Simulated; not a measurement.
Species: Np XXVIII. Configuration: [Kr] 4d10 4f14 5s2 5p4.

All-electron calculation, Dirac Kohn-Sham, relativistic LDA (MacDonald-Vosko exchange, VWN5 correlation), spin-unpolarised, spherical densities, finite nucleus; open shells fill j = l - 1/2 first; Fermi nuclear charge, rms radius 5.7436 fm. Program: a radial shooting solver on a logarithmic mesh with Libxc functionals.

Energy parts (hartree):
part                       energy
total                 -28477.9082
kinetic                34919.7374
electron-nucleus      -71837.7882
Hartree                 8814.6214
exchange-correlation    -374.4787

Orbitals (lengths in bohr, moments of r in powers of bohr; r(max) is where P^2 peaks):
orbital,occ.,eigenvalue (hartree),r(max)
1s1/2,2,-4355.735,0.008023
2s1/2,2,-839.2189,0.04802
2p1/2,2,-811.6897,0.03416
2p3/2,4,-665.5750,0.04317
3s1/2,2,-231.9878,0.1354
3p1/2,2,-219.2623,0.1251
3p3/2,4,-185.3710,0.1430
3d3/2,4,-164.9920,0.1097
3d5/2,6,-158.0939,0.1144
4s1/2,2,-78.00615,0.3001
4p1/2,2,-72.19346,0.2955
4p3/2,4,-63.15271,0.3297
4d3/2,4,-53.81121,0.3163
4d5/2,6,-52.12199,0.3261
4f5/2,6,-39.78550,0.2744
4f7/2,8,-39.32792,0.2786
5s1/2,2,-35.04657,0.6030
5p1/2,2,-32.59186,0.6142
5p3/2,2,-29.88373,0.6725
5d3/2,0,-26.02703,0.6990
5d5/2,0,-25.52805,0.7152
6s1/2,0,-20.06477,1.063

The highest occupied level is 5p3/2 at -813.18 eV. The density falls to 0.001 e/bohr^3 at r = 1.47 bohr. Summed over all electrons, <r^2> = 7.453 bohr^2, which gives a Langevin (diamagnetic) susceptibility term of -5.9 x 10^-6 cm^3/mol. For comparison, the ionisation energy in NIST's Atomic Spectra Database is 850 eV (theoretical). In exact Kohn-Sham theory the highest level is minus the ionisation energy; the functional's error, spin-orbit coupling or QED terms that a run lacks, the filling of open shells and the uncertainty of a tabulated value can all part the two.

Beside tabulated values, note that spin-unpolarised runs miss the spin-polarisation part of the exchange energy of open shells.

Run time: the run behind this took 0.13 s on one thread (processor not recorded).
